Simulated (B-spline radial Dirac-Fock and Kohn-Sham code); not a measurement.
The K (1s) hole of actinium ions: width and yield against charge

The computed values come from a radial finite-basis atomic code: independent-particle radiative and Coulomb Auger rates from relativistic LDA hole-state orbitals, with Dirac-Fock energies. Tabulated ground configurations, configuration averages; single configurations, so decays that open only by mixing (as 1s 2s² with 1s 2p² in Be-like ions) are missing and such tiny yields are far too low.

```
 ion           configuration  radiative (eV)  non-radiative (eV)  yield
  Ac            [Rn] 6d1 7s2            79.5                1.95  0.976
 Ac⁺                [Rn] 7s2            79.5                1.95  0.976
Ac²⁺                [Rn] 7s1            79.5                1.95  0.976
Ac³⁺  [Xe] 4f14 5d10 6s2 6p6            79.5                1.95  0.976
Ac⁴⁺  [Xe] 4f14 5d10 6s2 6p5            79.5                1.95  0.976
Ac⁵⁺  [Xe] 4f14 5d10 6s2 6p4            79.5                1.95  0.976
Ac⁶⁺  [Xe] 4f14 5d10 6s2 6p3            79.4                1.95  0.976
Ac⁷⁺  [Xe] 4f14 5d10 6s2 6p2            79.4                1.95  0.976
```
